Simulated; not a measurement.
Question: Coherent X-ray form factor from a spherical all-electron density. All-electron calculation, Dirac Kohn-Sham, LDA (Slater exchange, Perdew-Wang correlation), spin-unpolarised, spherical densities, point nucleus. Program: a radial shooting solver on a logarithmic mesh with Libxc functionals.

sin(theta)/lambda (1/angstrom),f0 (electrons)
0.05,94.754
0.1,91.499
0.15,87.153
0.2,82.399
0.25,77.627
0.3,73.068
0.4,65.010
0.5,58.410
0.6,52.955
0.8,44.373
1,37.897
1.25,31.649
1.5,26.633
2,19.333

The species is in the configuration that NIST lists as its ground one. Which atom or ion scatters so?

Answer: The berkelium ion Bk+, [Rn] 5f9 7s1. Extrapolating in s^2 from the first two rows gives f0(0) = 95.8, near the electron count 96; among species with that count, the fall with angle is slower the higher Z, and the table is that of Z = 97; from so few rows the species is fixed only to a neighbour or two.

Cost: the calculation behind this took 0.22 s of wall time on one thread (processor not recorded).
